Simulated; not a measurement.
The numbers below are computed, except where a source is named.
As+, configuration [Ar] 3d10 4s2 4p2.

Code: a radial shooting solver on a logarithmic mesh with Libxc functionals. Model: scalar-relativistic Kohn-Sham, PBE, spin-unpolarised, spherical densities, point nucleus.

Energy parts (eV):
| part | energy |
|---|---|
| total | -61510.531 |
| kinetic | 62695.727 |
| electron-nucleus | -147960.201 |
| Hartree | 26021.955 |
| exchange-correlation | -2268.011 |

Orbitals (lengths in bohr, moments of r in powers of bohr):
orbital,occ.,eigenvalue (eV),<1/r>
1s,2,-11729.41,33.47
2s,2,-1496.565,7.369
2p,6,-1313.467,7.220
3s,2,-200.0784,2.385
3p,6,-143.4495,2.232
3d,10,-50.3991,1.909
4s,2,-23.3556,0.7013
4p,2,-13.3398,0.5618

The highest occupied level is 4p at -13.340 eV. The density falls to 0.001 e/bohr^3 at r = 3.96 bohr. For comparison, the ionisation energy in NIST's Atomic Spectra Database is 18.589 eV (measured). In exact Kohn-Sham theory the highest level is minus the ionisation energy, but local and semilocal functionals leave it too shallow, through self-interaction and a potential that decays too fast; potentials with the right tail come closer. Summed over all electrons, <r^2> = 30.09 bohr^2, which gives a Langevin (diamagnetic) susceptibility term of -23.8 x 10^-6 cm^3/mol.

Beside tabulated values, note that spin-unpolarised runs miss the spin-polarisation part of the exchange energy of open shells.

Time and hardware: the calculation behind this needed 0.1 s of wall time on one thread (processor not recorded).
